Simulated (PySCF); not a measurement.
PySCF job for GaO, SMILES [O]=[Ga], multiplicity 2, B3LYP/def2-TZVPD. Coordinates come from a PBE0-D3(BJ)/def2-TZVPD optimisation.

```python
import numpy as np
from pyscf import gto, scf, dft, lo
from pyscf.data import radii
from pyscf.prop.polarizability import uks as pol

mol = gto.M(
    atom='''
    Ga    0.00000000    0.00000000   -0.34982357
    O     0.00000000    0.00000000    1.35556633
    ''',
    basis='def2-TZVPD',
    charge=0,
    spin=1,
    max_memory=1600,
    verbose=4,
)
mf = dft.UKS(mol, xc='b3lyp').density_fit(auxbasis='def2-universal-jkfit')
mf.grids.level = 3
mf.conv_tol = 1e-10
mf.max_cycle = 100
mf.kernel()
fine, coarse = mf.grids, dft.Grids(mol).set(level=1).build(with_non0tab=True)
for _ in range(3):  # follow internal instabilities
    mf.grids = coarse
    mo, _, stable, _ = mf.stability(return_status=True, nroots=4)
    mf.grids = fine
    if stable:
        break
    mf.kernel(mf.make_rdm1(mo, mf.mo_occ))
mf.analyze()

# [left out here: the lines that compute and print the populations, bond orders and multipoles]
```

It prints:

```
[...]
MO #42  energy= 0.424169152950719  | 0.424937997595257  occ= 0 | 0
MO #43  energy= 0.424169197032438  | 0.424938042272901  occ= 0 | 0
MO #44  energy= 0.482793035051188  | 0.504041638164835  occ= 0 | 0
MO #45  energy= 0.531562176520154  | 0.537519622447549  occ= 0 | 0
MO #46  energy= 0.53156217652019   | 0.537519622447556  occ= 0 | 0
MO #47  energy= 0.572230686011853  | 0.580987022290842  occ= 0 | 0
MO #48  energy= 0.715337704663746  | 0.720498742913554  occ= 0 | 0
MO #49  energy= 0.715337704663757  | 0.720498742913587  occ= 0 | 0
MO #50  energy= 0.829550429581758  | 0.84523987867298   occ= 0 | 0
MO #51  energy= 0.882404836583335  | 0.885829360111076  occ= 0 | 0
MO #52  energy= 0.88240498999819   | 0.885829386853105  occ= 0 | 0
MO #53  energy= 0.888306111527823  | 0.90386150083632   occ= 0 | 0
MO #54  energy= 0.895314920004072  | 0.909206985179318  occ= 0 | 0
MO #55  energy= 0.89531492000416   | 0.909206985179393  occ= 0 | 0
MO #56  energy= 0.910264822869979  | 0.914253742135006  occ= 0 | 0
MO #57  energy= 0.91026482287      | 0.914253742135019  occ= 0 | 0
MO #58  energy= 0.999024039278008  | 1.00931184018894   occ= 0 | 0
MO #59  energy= 0.999024384054595  | 1.00931210889197   occ= 0 | 0
MO #60  energy= 1.02563745116354   | 1.04302708642899   occ= 0 | 0
MO #61  energy= 1.13350753787592   | 1.14914571580681   occ= 0 | 0
MO #62  energy= 1.13350753787601   | 1.14914571580688   occ= 0 | 0
MO #63  energy= 1.34803775239443   | 1.36829475751467   occ= 0 | 0
MO #64  energy= 1.75630544193038   | 1.76131256356432   occ= 0 | 0
MO #65  energy= 1.75630552313481   | 1.76131258668737   occ= 0 | 0
MO #66  energy= 1.98673780136154   | 2.01472803963767   occ= 0 | 0
MO #67  energy= 1.98673780136158   | 2.01472803963773   occ= 0 | 0
MO #68  energy= 2.00801991111582   | 2.03704516133565   occ= 0 | 0
MO #69  energy= 2.31158660200142   | 2.31402584481262   occ= 0 | 0
MO #70  energy= 2.31158742499529   | 2.31402667654365   occ= 0 | 0
MO #71  energy= 2.32543920904741   | 2.33353490590059   occ= 0 | 0
MO #72  energy= 2.32543920904748   | 2.33353490590064   occ= 0 | 0
MO #73  energy= 2.41866230180754   | 2.44502042605622   occ= 0 | 0
MO #74  energy= 2.74635451906686   | 2.7584210001504    occ= 0 | 0
MO #75  energy= 2.74635451906688   | 2.75842100015045   occ= 0 | 0
MO #76  energy= 3.01652360049305   | 3.05741135503327   occ= 0 | 0
MO #77  energy= 3.29184913007082   | 3.29418950215268   occ= 0 | 0
MO #78  energy= 3.29184913007084   | 3.29418950215273   occ= 0 | 0
MO #79  energy= 3.45011724833413   | 3.47849344027249   occ= 0 | 0
MO #80  energy= 3.56086234375854   | 3.57910389133612   occ= 0 | 0
MO #81  energy= 5.10081616545374   | 5.10390062228916   occ= 0 | 0
MO #82  energy= 5.16918332335425   | 5.17371155158062   occ= 0 | 0
MO #83  energy= 5.16918332335426   | 5.17371155158064   occ= 0 | 0
MO #84  energy= 5.1790284382107    | 5.20684053606772   occ= 0 | 0
MO #85  energy= 5.17902933152389   | 5.20684143774572   occ= 0 | 0
MO #86  energy= 5.28519096339238   | 5.32845344921441   occ= 0 | 0
MO #87  energy= 5.28519096339241   | 5.32845344921446   occ= 0 | 0
MO #88  energy= 5.3621099965094    | 5.41329921270039   occ= 0 | 0
MO #89  energy= 6.39139697272386   | 6.40278587192507   occ= 0 | 0
MO #90  energy= 6.39140890304078   | 6.40279800440625   occ= 0 | 0
MO #91  energy= 6.5285292163881    | 6.58468973718178   occ= 0 | 0
MO #92  energy= 6.52852921638814   | 6.58468973718185   occ= 0 | 0
MO #93  energy= 6.81608796377457   | 6.8912687208758    occ= 0 | 0
MO #94  energy= 43.4483186302593   | 43.4645135907118   occ= 0 | 0

To work with the spin densities directly, `use mulliken_meta_spin()` only printing them here.

 ** Mulliken spin pop alpha/beta on meta-lowdin orthogonal AOs **
 ** Mulliken Spin Density (per AO)  **
spin_pop of  0 Ga 1s        0.00000
spin_pop of  0 Ga 2s        0.00003
spin_pop of  0 Ga 3s        0.00122
spin_pop of  0 Ga 4s        0.22024
spin_pop of  0 Ga 5s        0.00283
spin_pop of  0 Ga 6s        0.00001
spin_pop of  0 Ga 7s        0.00004
spin_pop of  0 Ga 2px      -0.00000
spin_pop of  0 Ga 2py      -0.00000
spin_pop of  0 Ga 2pz       0.00000
spin_pop of  0 Ga 3px      -0.00000
spin_pop of  0 Ga 3py      -0.00000
spin_pop of  0 Ga 3pz       0.00003
spin_pop of  0 Ga 4px      -0.01586
spin_pop of  0 Ga 4py      -0.01586
spin_pop of  0 Ga 4pz       0.20622
spin_pop of  0 Ga 5px       0.00016
spin_pop of  0 Ga 5py       0.00016
spin_pop of  0 Ga 5pz       0.00417
spin_pop of  0 Ga 6px       0.00001
spin_pop of  0 Ga 6py       0.00001
spin_pop of  0 Ga 6pz       0.00007
spin_pop of  0 Ga 3dxy     -0.00003
spin_pop of  0 Ga 3dyz     -0.00023
spin_pop of  0 Ga 3dz^2     0.00247
spin_pop of  0 Ga 3dxz     -0.00023
spin_pop of  0 Ga 3dx2-y2   -0.00003
spin_pop of  0 Ga 4dxy      0.00002
spin_pop of  0 Ga 4dyz     -0.00047
spin_pop of  0 Ga 4dz^2    -0.00007
spin_pop of  0 Ga 4dxz     -0.00047
spin_pop of  0 Ga 4dx2-y2    0.00002
spin_pop of  0 Ga 5dxy      0.00001
spin_pop of  0 Ga 5dyz     -0.00059
spin_pop of  0 Ga 5dz^2    -0.00037
spin_pop of  0 Ga 5dxz     -0.00059
spin_pop of  0 Ga 5dx2-y2    0.00001
spin_pop of  0 Ga 6dxy      0.00000
spin_pop of  0 Ga 6dyz      0.00002
spin_pop of  0 Ga 6dz^2    -0.00003
spin_pop of  0 Ga 6dxz      0.00002
spin_pop of  0 Ga 6dx2-y2    0.00000
spin_pop of  0 Ga 7dxy      0.00000
spin_pop of  0 Ga 7dyz     -0.00001
spin_pop of  0 Ga 7dz^2     0.00006
spin_pop of  0 Ga 7dxz     -0.00001
spin_pop of  0 Ga 7dx2-y2    0.00000
spin_pop of  0 Ga 4f-3      0.00000
spin_pop of  0 Ga 4f-2      0.00001
spin_pop of  0 Ga 4f-1      0.00005
spin_pop of  0 Ga 4f+0      0.00008
spin_pop of  0 Ga 4f+1      0.00005
spin_pop of  0 Ga 4f+2      0.00001
spin_pop of  0 Ga 4f+3      0.00000
spin_pop of  1 O 1s       -0.00000
spin_pop of  1 O 2s        0.00182
spin_pop of  1 O 3s       -0.00033
spin_pop of  1 O 4s        0.00094
spin_pop of  1 O 5s        0.00079
spin_pop of  1 O 6s        0.00024
spin_pop of  1 O 2px       0.01767
spin_pop of  1 O 2py       0.01767
spin_pop of  1 O 2pz       0.55618
spin_pop of  1 O 3px      -0.00060
spin_pop of  1 O 3py      -0.00060
spin_pop of  1 O 3pz       0.00087
spin_pop of  1 O 4px      -0.00001
spin_pop of  1 O 4py      -0.00001
spin_pop of  1 O 4pz       0.00011
spin_pop of  1 O 5px      -0.00007
spin_pop of  1 O 5py      -0.00007
spin_pop of  1 O 5pz       0.00009
spin_pop of  1 O 3dxy      0.00000
spin_pop of  1 O 3dyz     -0.00011
spin_pop of  1 O 3dz^2     0.00172
spin_pop of  1 O 3dxz     -0.00011
spin_pop of  1 O 3dx2-y2    0.00000
spin_pop of  1 O 4dxy      0.00000
spin_pop of  1 O 4dyz     -0.00002
spin_pop of  1 O 4dz^2     0.00040
spin_pop of  1 O 4dxz     -0.00002
spin_pop of  1 O 4dx2-y2    0.00000
spin_pop of  1 O 5dxy      0.00000
spin_pop of  1 O 5dyz      0.00000
spin_pop of  1 O 5dz^2     0.00001
spin_pop of  1 O 5dxz      0.00000
spin_pop of  1 O 5dx2-y2    0.00000
spin_pop of  1 O 4f-3     -0.00000
spin_pop of  1 O 4f-2     -0.00000
spin_pop of  1 O 4f-1      0.00006
spin_pop of  1 O 4f+0      0.00017
spin_pop of  1 O 4f+1      0.00006
spin_pop of  1 O 4f+2     -0.00000
spin_pop of  1 O 4f+3     -0.00000
 ** Mulliken Spin Density (per atom)  **
spin density of  0 Ga =      0.40315
spin density of  1 O =      0.59685
 ** Mulliken pop alpha/beta on meta-lowdin orthogonal AOs **
 ** Mulliken pop       alpha | beta **
pop of  0 Ga 1s        0.99999 | 0.99999
pop of  0 Ga 2s        0.99982 | 0.99979
pop of  0 Ga 3s        0.99910 | 0.99788
pop of  0 Ga 4s        0.88237 | 0.66213
pop of  0 Ga 5s        0.00537 | 0.00254
pop of  0 Ga 6s        0.00031 | 0.00030
pop of  0 Ga 7s        0.00021 | 0.00016
pop of  0 Ga 2px       0.99998 | 0.99998
pop of  0 Ga 2py       0.99998 | 0.99998
pop of  0 Ga 2pz       0.99998 | 0.99998
pop of  0 Ga 3px       0.99992 | 0.99992
pop of  0 Ga 3py       0.99992 | 0.99992
pop of  0 Ga 3pz       0.99993 | 0.99989
pop of  0 Ga 4px       0.11127 | 0.12713
pop of  0 Ga 4py       0.11127 | 0.12713
pop of  0 Ga 4pz       0.30201 | 0.09579
pop of  0 Ga 5px       0.00130 | 0.00114
pop of  0 Ga 5py       0.00130 | 0.00114
pop of  0 Ga 5pz       0.00531 | 0.00114
pop of  0 Ga 6px       0.00005 | 0.00005
pop of  0 Ga 6py       0.00005 | 0.00005
pop of  0 Ga 6pz       0.00012 | 0.00005
pop of  0 Ga 3dxy      0.99970 | 0.99973
pop of  0 Ga 3dyz      0.99941 | 0.99964
pop of  0 Ga 3dz^2     0.99804 | 0.99556
pop of  0 Ga 3dxz      0.99941 | 0.99964
pop of  0 Ga 3dx2-y2    0.99970 | 0.99973
pop of  0 Ga 4dxy      0.00017 | 0.00016
pop of  0 Ga 4dyz      0.00154 | 0.00201
pop of  0 Ga 4dz^2     0.00040 | 0.00047
pop of  0 Ga 4dxz      0.00154 | 0.00201
pop of  0 Ga 4dx2-y2    0.00017 | 0.00016
pop of  0 Ga 5dxy      0.00009 | 0.00008
pop of  0 Ga 5dyz      0.00101 | 0.00160
pop of  0 Ga 5dz^2     0.00008 | 0.00045
pop of  0 Ga 5dxz      0.00101 | 0.00160
pop of  0 Ga 5dx2-y2    0.00009 | 0.00008
pop of  0 Ga 6dxy      0.00001 | 0.00001
pop of  0 Ga 6dyz      0.00004 | 0.00002
pop of  0 Ga 6dz^2     0.00001 | 0.00005
pop of  0 Ga 6dxz      0.00004 | 0.00002
pop of  0 Ga 6dx2-y2    0.00001 | 0.00001
pop of  0 Ga 7dxy      0.00001 | 0.00001
pop of  0 Ga 7dyz      0.00004 | 0.00005
pop of  0 Ga 7dz^2     0.00011 | 0.00005
pop of  0 Ga 7dxz      0.00004 | 0.00005
pop of  0 Ga 7dx2-y2    0.00001 | 0.00001
pop of  0 Ga 4f-3      0.00000 | 0.00000
pop of  0 Ga 4f-2      0.00001 | 0.00000
pop of  0 Ga 4f-1      0.00047 | 0.00043
pop of  0 Ga 4f+0      0.00022 | 0.00014
pop of  0 Ga 4f+1      0.00047 | 0.00043
pop of  0 Ga 4f+2      0.00001 | 0.00000
pop of  0 Ga 4f+3      0.00000 | 0.00000
pop of  1 O 1s        0.99997 | 0.99998
pop of  1 O 2s        0.89962 | 0.89780
pop of  1 O 3s        0.00157 | 0.00190
pop of  1 O 4s        0.00114 | 0.00021
pop of  1 O 5s        0.00092 | 0.00013
pop of  1 O 6s        0.00027 | 0.00004
pop of  1 O 2px       0.88265 | 0.86498
pop of  1 O 2py       0.88265 | 0.86498
pop of  1 O 2pz       0.89764 | 0.34146
pop of  1 O 3px       0.00060 | 0.00120
pop of  1 O 3py       0.00060 | 0.00120
pop of  1 O 3pz       0.00112 | 0.00026
pop of  1 O 4px       0.00016 | 0.00016
pop of  1 O 4py       0.00016 | 0.00016
pop of  1 O 4pz       0.00023 | 0.00012
pop of  1 O 5px       0.00056 | 0.00063
pop of  1 O 5py       0.00056 | 0.00063
pop of  1 O 5pz       0.00030 | 0.00021
pop of  1 O 3dxy      0.00000 | 0.00000
pop of  1 O 3dyz      0.00079 | 0.00090
pop of  1 O 3dz^2     0.00285 | 0.00113
pop of  1 O 3dxz      0.00079 | 0.00090
pop of  1 O 3dx2-y2    0.00000 | 0.00000
pop of  1 O 4dxy      0.00000 | 0.00000
pop of  1 O 4dyz      0.00009 | 0.00011
pop of  1 O 4dz^2     0.00074 | 0.00034
pop of  1 O 4dxz      0.00009 | 0.00011
pop of  1 O 4dx2-y2    0.00000 | 0.00000
pop of  1 O 5dxy      0.00000 | 0.00000
pop of  1 O 5dyz      0.00003 | 0.00003
pop of  1 O 5dz^2     0.00004 | 0.00004
pop of  1 O 5dxz      0.00003 | 0.00003
pop of  1 O 5dx2-y2    0.00000 | 0.00000
pop of  1 O 4f-3      0.00000 | 0.00000
pop of  1 O 4f-2      0.00000 | 0.00000
pop of  1 O 4f-1      0.00008 | 0.00002
pop of  1 O 4f+0      0.00021 | 0.00004
pop of  1 O 4f+1      0.00008 | 0.00002
pop of  1 O 4f+2      0.00000 | 0.00000
pop of  1 O 4f+3      0.00000 | 0.00000
In total            20.00000 | 19.00000
 [note: PySCF takes these on meta-Lowdin orbitals]
 ** Mulliken atomic charges   ( Nelec_alpha | Nelec_beta ) **
charge of  0Ga =      0.55631  (    15.42342     15.02027 )
charge of  1O =     -0.55631  (     4.57658      3.97973 )
Dipole moment(X, Y, Z, Debye): -0.00000,  0.00000, -3.78015
Mulliken charges [ 0.3015 -0.3015] spin [0.4229 0.5771]
lowdin charges [ 0.6053 -0.6053] spin [0.4438 0.5562]
meta_lowdin charges [ 0.5563 -0.5563] spin [0.4032 0.5968]
bond order Ga1-O2: Mayer 1.560, Wiberg (Lowdin) 2.755
dipole / D [-0.      0.     -3.7801] traceless quadrupole (Buckingham) / D A [[ 2.3802 -0.      0.    ]
 [-0.      2.3802  0.    ]
 [ 0.      0.     -4.7604]]
ESP charges [ 0.4758 -0.4758]
Isotropic polarizability 41.3535627857
Polarizability anisotropy 10.9785523478
```

The calculation finished and met its thresholds.
